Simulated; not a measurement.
`CB(Cl)O[SiH3]` + H₂ → `[SiH3]OBCl` + CH₄ at 400 K and 1 bar (hydrogenolysis of a B–C bond).

Computed with an electronic-structure code on PBE0-D4/def2-TZVP structures; ΔE is electronic, products minus reactants. CBS: MP2 limit from def2 TZ/QZ plus the TZ coupled-cluster correction, frozen cores. This one scheme is used for every species. Each species was taken in one conformer, which may not be the lowest.

| species | CCSD(T)/CBS energy (Eh) | H − E (kJ/mol) | S (J/(mol·K)) |
| --- | --- | --- | --- |
| `CB(Cl)O[SiH3]` | -890.63314 | 224.9 | 401.5 |
| H₂ | -1.17544 | 38.0 | 139.0 |
| `[SiH3]OBCl` | -851.35221 | 143.6 | 351.9 |
| CH₄ | -40.46206 | 131.3 | 197.2 |

H − E and S are ideal-gas, rigid-rotor, harmonic terms from PBE0-D4/def2-TZVP, for one conformer and one mirror image of each species. For small species the MP2-based limit differs from directly extrapolated CCSD(T) by up to some mEh (0.8 for H₂); such offsets cancel only in part. 1 Eh = 2625.50 kJ/mol, R = 8.31446 J/(mol·K).

By hand: ΔE, ΔH, ΔS and ΔG.

ΔE = (-851.35221) + (-40.46206) − (-890.63314) − (-1.17544) = -0.00569 Eh = -14.9 kJ/mol. Δ(H − E) = 143.6 + 131.3 − 224.9 − 38.0 = 12.0, so ΔH = -2.9 kJ/mol. ΔS = 351.9 + 197.2 − 401.5 − 139.0 = 8.6 J/(mol·K). ΔG = -2.9 − 400 × (8.6)/1000 = -6.3 kJ/mol.

By hand: the equilibrium constant, and the temperature at which ΔG would vanish if ΔH and ΔS stayed fixed.

log₁₀ K = −ΔG/(RT ln 10) = 0.8. ΔH and −TΔS have one sign here, so there is no such temperature.

TΔS isn't small against ΔH here. A doubt of 5 kJ/mol in ΔE shifts log₁₀ K by 0.7 here. Other conformers and mirror images would add mixing entropy, several J/(mol·K) or more a flexible species. These are equilibria of isolated gas molecules and say nothing of rates. Largest T1 diagnostic: 0.012 (customary marks: 0.02 for closed shells, 0.045 for open ones).

ΔS is within the doubt of such terms, so its sign, and with it that verdict, could turn.

Wall times of runs on species here (2 to 11 atoms): PBE0-D4/def2-TZVP relaxation (4 runs), 0.15 to 55 s each; PBE0-D4/def2-TZVP vibrational analysis (4 runs), 0.15 s to 3.2 min each. They ran on 2 to 4 threads (processor not recorded). The program was a development build.
